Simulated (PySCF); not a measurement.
**Spinor energies of Am⁸⁸⁺ (americium, charge +88)**

Start: [He] 2s2 2p3; 2p1/2 filled at m_j = -1/2, +1/2; 2p3/2 filled at m_j = +3/2. Calculated with PySCF 2.14 in an even-tempered Gaussian basis (16 s from 90 bohr⁻², ratio 2.4; 14 p from 120 bohr⁻², ratio 2.4; 5 d from 380 bohr⁻², ratio 2.6; 4 f from 570 bohr⁻², ratio 2.6): generalised Hartree-Fock with the X2C-1e Hamiltonian and a Gaussian nucleus; one run each with spin-orbit coupling (SO) switched off, then screened by Boettger's factors.

| spinor shell | electrons | ε, spin-free (eV) | ε, screened SO (eV) | weight of nominal j (screened SO) | rms radius, screened SO (bohr) |
| --- | --- | --- | --- | --- | --- |
| 1s1/2 | 2 | -136871.1 | -136696.6 | 1.000 | 0.0145 |
| 2s1/2 | 2 | -33811.2 | -33758.1 | 1.000 | 0.0574 |
| 2p1/2 | 2 | -29820.7 | -33250.8 | 1.000 | 0.0477 |
| 2p3/2 | 1 | -29820.7 | -28517.9 | 1.000 | 0.0569 |

| quantity | spin-free | screened SO |
| --- | --- | --- |
| E (hartree) | -16326.53131 | -16538.34403 |
| M_J | 3/2 | 3/2 |
| ⟨J²⟩ | 3.750 | 3.750 |
| ⟨L²⟩ | 0.000 | 2.669 |
| ⟨S²⟩ | 3.750 | 1.458 |

Each row is a mean over spinors that exchange with the open shell spreads.

Breit and QED terms are absent; they matter most for the inner s and p1/2 levels.

Densities and radii are taken from the X2C orbitals without a picture-change correction, which distorts them close to the nucleus.

Without spin-orbit coupling the j labels of p, d and f shells carry no meaning; the spin-free column gives the mean over the occupied spinors of each nl shell.

Time and hardware: of two timed runs behind this, the shorter needed 5.1 s of wall time and the longer 11 s, on one thread of Intel Xeon Platinum 8375C. The hosts were shared, so the times are rough. Work shared with other runs, such as the integrals, isn't counted.
